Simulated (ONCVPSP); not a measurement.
**revPBE ONCV dataset for germanium (Ge), scalar-relativistic all-electron reference.**

ONCVPSP 4.0.1 input, shortened (lines: element, Z, core and valence counts, functional; n l f; lmax; l rc ep ncon nbas qcut; lloc lpopt rc5 dvloc0; l nproj debl; icmod fcfact rcfact), revPBE, scalar-relativistic:

```
  Ge 32.00    6    2  -102130      upf
    1    0    2.00
    2    0    2.00
    2    1    6.00
    3    0    2.00
    3    1    6.00
    3    2   10.00
    4    0    1.50
    4    1    2.50
    2
    0    1.55    0.00    4    8    4.50
    1    1.95    0.00    3    7    4.00
    2    1.65    0.26    4    7    6.00
    0    5    1.55    0.00
    0    0    3.90
    1    2    1.90
    2    2    2.30
    1    0.40    0.00
```

All-electron outer shells of the reference configuration (revPBE, scalar-relativistic, ld1.x):

| shell | level (eV) | outermost node (bohr) | outermost maximum (bohr) |
| --- | --- | --- | --- |
| 3p | -116.54 | 0.23 | 0.54 |
| 3d | -30.15 | – | 0.50 |
| 4s | -12.16 | 0.77 | 1.75 |
| 4p | -4.21 | 0.82 | 2.19 |

Calculated quality:

```
Cutoffs needed             : 8.7 Ha and 14 Ha (the cutoffs (Ha) at which the residual kinetic energy of the hardest occupied pseudo-wave falls to 1 and 0.1 mHa per electron) The cutoffs count occupied waves only; projector 2 of the d channel, the hardest unoccupied one, needs 88 Ha at the loose tolerance.
Ghost test                 : ghosts flagged at negative energy: p at -55.0 eV, d at -462.2 eV; GHOST(+) flagged for d at 53.1 eV; a true bound ghost makes a file unfit for plane-wave use
Largest excitation error   : -30 meV (all-electron minus pseudo) for 4s2 4p0, out of 4 test configurations
rms error of d²Exc/dni dnj : 5.99 mHa without and 0.06 mHa with the model core
```

Generation and tests took about 6.4 s on one core of a shared server CPU.
